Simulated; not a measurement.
Reaction (formal exchange of groups at the Si–S bond): `S[Si](S)(S)S` + propane → `S[SiH](S)S` + `CC(C)S`

Computed with an electronic-structure code on PBE0-D4/def2-TZVP structures; ΔE is electronic, products minus reactants. CBS: MP2 limit from def2 TZ/QZ plus the TZ coupled-cluster correction, frozen cores. This one scheme is used for every species. DFT in def2-TZVPP. B3LYP here is the variant with VWN-RPA as its local correlation; programs differ in this. Each species was taken in one conformer, which may not be the lowest.

| level | ΔE (kJ/mol) | difference from CCSD(T)/CBS |
| --- | --- | --- |
| PBE-D4 | 110.7 | 4.1 |
| r2SCAN-D4 | 111.5 | 4.9 |
| PBE0-D4 | 111.9 | 5.3 |
| B3LYP-D4 | 110.5 | 3.9 |
| ωB97X-V | 105.1 | -1.5 |
| PBE | 107.6 | 1.0 |
| HF/def2-TZVPP | 103.3 | -3.3 |
| MP2/def2-QZVPP | 111.0 | 4.4 |
| HF/CBS(def2) | 102.2 | -4.4 |
| MP2/CBS(def2) | 112.2 | 5.6 |
| CCSD(T)/CBS | 106.6 | 0 |

Largest T1 diagnostic among the species: 0.012.

The D4 term adds +5.4 kJ/mol with B3LYP and +3.0 kJ/mol with PBE0; it sums over pairs of atoms, weighted by their polarisabilities, and B3LYP, whose exchange is more repulsive, gets the larger term.

CCSD(T)/CBS has its own doubt, a few kJ/mol and more with outer-core shells, so smaller differences from it don't rank the levels.

Wall-clock times of runs on species here (8 to 12 atoms): PBE-D4/def2-TZVPP single point (4 runs), 1.6 to 4.3 s each; PBE0-D4/def2-TZVP vibrational analysis (3 runs), 93 s to 3.1 min each. They ran on 2 to 4 threads of AMD EPYC 7R13 (where recorded). Some hosts were shared, so the times are rough. The program was a development build.
